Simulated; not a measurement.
Isolated molecules relaxed with PBE0-D4/def2-TZVP; ΔE leaves out vibrations. CCSD(T)/CBS is the MP2 limit (def2-TZVPP, def2-QZVPP) plus CCSD(T) − MP2 in def2-TZVPP, frozen cores. This one scheme is used for every species. DFT in def2-TZVPP. B3LYP here is the variant with VWN-RPA as its local correlation; programs differ in this. Each species was taken in one conformer, which may not be the lowest.

`CBOC` + `CCF` → `CBC(C)F` + CH₃OH  (formal exchange of groups at a B–O bond)

`CBOC`:

Cartesian coordinates in Å:
```
C 0.014 1.256 -1.446
B -0.369 0.315 -0.262
O 0.585 -0.431 0.330
C 0.302 -1.298 1.406
H 1.073 1.214 -1.708
H -0.578 1.010 -2.334
H -0.246 2.293 -1.202
H -1.502 0.229 0.148
H 0.587 -2.315 1.128
H -0.760 -1.278 1.668
H 0.894 -0.996 2.273
```

`CCF`:

Cartesian coordinates in Å:
```
C -0.660 0.368 0.145
C 0.639 -0.359 -0.068
F 0.907 -0.468 -1.423
H -0.868 0.452 1.215
H -1.486 -0.170 -0.324
H -0.614 1.374 -0.276
H 0.604 -1.373 0.342
H 1.478 0.175 0.389
```

`CBC(C)F`:

Z-matrix (Å, degrees):
```
C
B 1 1.548
H 1 1.091 2 114.1
H 1 1.092 2 114.2 3 -128.9
H 1 1.103 2 104.9 3 116.0
C 2 1.566 1 123.3 3 -22.5
H 2 1.202 1 121.1 3 160.0
F 6 1.402 2 112.8 1 3.7
C 6 1.519 2 113.7 1 -120.1
H 6 1.103 2 107.3 1 120.1
H 9 1.092 6 110.3 2 -59.3
H 9 1.092 6 110.3 2 -179.3
H 9 1.093 6 111.0 2 60.8
```

CH₃OH:

```xyz
6

C    -0.201   -0.278    0.097
O     0.451    0.607   -0.785
H    -0.719   -1.016   -0.516
H    -0.946    0.229    0.722
H     0.502   -0.810    0.750
H     0.913    1.268   -0.267
```

```tsv
level	ΔE (kcal/mol)
PBE0-D4	35.8
B3LYP	38.0
HF/def2-TZVPP	38.7
MP2/def2-TZVPP	37.6
SCS-MP2/def2-TZVPP	37.9
MP2/def2-QZVPP	37.2
SCS-MP2/def2-QZVPP	37.5
MP2/CBS(def2)	36.8
```

Question: What does CCSD(T)/CBS give? (An estimate is asked.)

Answer: The calculation gave: +36.5 kcal/mol. The listed levels differ from it by -0.7, 1.5, 2.2, 1.1, 1.4, 0.7, 1.0, 0.3 kcal/mol.

Largest T1 diagnostic among the species: 0.012.

The D4 term adds −0.8 kcal/mol with B3LYP and −0.5 kcal/mol with PBE0; it sums over pairs of atoms, weighted by their polarisabilities, and B3LYP, whose exchange is more repulsive, gets the larger term. In def2-TZVPP, CCSD(T) changes the Hartree–Fock value by −1.4 kcal/mol (the triples alone add +0.1 kcal/mol) and MP2 changes it by −1.1 kcal/mol.

CCSD(T)/CBS has its own doubt, a few kJ/mol and more with outer-core shells, so smaller differences from it don't rank the levels.

Wall-clock times of runs on species here (6 to 13 atoms): PBE0-D4/def2-TZVPP single point (4 runs), 1.2 to 3.6 s each on 2 to 4 threads; PBE0-D4/def2-TZVP relaxation (4 runs), 6 to 19 s each on 2 to 4 threads; MP2/def2-QZVPP single point (3 runs), 10 to 39 s each on 2 to 4 threads; PBE0-D4/def2-TZVP vibrational analysis (3 runs), 29 s to 2.5 min each on 2 threads; CCSD(T)/def2-TZVPP single point (4 runs), 6.5 s to 2.9 min each on 2 to 4 threads; CCSD(T)/def2-QZVPP single point, 87 s on 2 threads. The processor was Arm Neoverse V2 (where recorded). Some hosts were shared, so the times are rough. The program was a development build.
